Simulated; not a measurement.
Species: the antimony ion Sb3+. Configuration: [Kr] 4d10 5s2. Calculated with a radial shooting solver on a logarithmic mesh with Libxc functionals: Dirac Kohn-Sham, BLYP, spin-unpolarised, spherical densities, finite nucleus; Fermi nuclear charge, rms radius 4.6802 fm.

Normalised radial functions P(r) = r R(r) (large component), r in bohr:

r,3d5/2,4p3/2,4d3/2
0.003526,0.0002,0.0082,0.0001
0.004703,0.0004,0.0140,0.0002
0.006223,0.0009,0.0234,0.0005
0.0083,0.0021,0.0391,0.0010
0.01098,0.0046,0.0632,0.0022
0.01465,0.0101,0.1012,0.0047
0.01938,0.0215,0.1549,0.0096
0.02585,0.0458,0.2299,0.0199
0.0342,0.0923,0.3181,0.0394
0.04562,0.1823,0.4074,0.0764
0.06084,0.3411,0.4566,0.1403
0.0805,0.5875,0.4090,0.2367
0.1074,0.9434,0.2050,0.3691
0.1421,1.3485,-0.1433,0.5027
0.1895,1.7081,-0.5296,0.5771
0.2507,1.8390,-0.6886,0.4944
0.3344,1.6304,-0.4003,0.1792
0.4424,1.1487,0.2779,-0.3102
0.5901,0.5963,0.9861,-0.8133
0.787,0.2135,1.2408,-1.0731
1.041,0.0503,0.9766,-0.9934
1.389,0.0064,0.5111,-0.6890
1.838,0.0004,0.1814,-0.3666
2.451,0.0000,0.0380,-0.1374
3.243,0.0000,0.0045,-0.0350
4.325,0.0000,0.0002,-0.0049
5.723,0.0000,0.0000,-0.0003
7.633,0.0000,0.0000,0.0000

3d5/2: eigenvalue -541.02 eV, 0 radial nodes, <r> = 0.307 bohr, 90 % of the charge inside 0.483 bohr. 4p3/2: eigenvalue -128.25 eV, 2 radial nodes at r = 0.128, 0.399 bohr, <r> = 0.861 bohr, 90 % of the charge inside 1.26 bohr. 4d3/2: eigenvalue -63.288 eV, 1 radial node at r = 0.374 bohr, <r> = 1.01 bohr, 90 % of the charge inside 1.56 bohr.

The run behind this needed 0.13 s on one thread (processor not recorded).
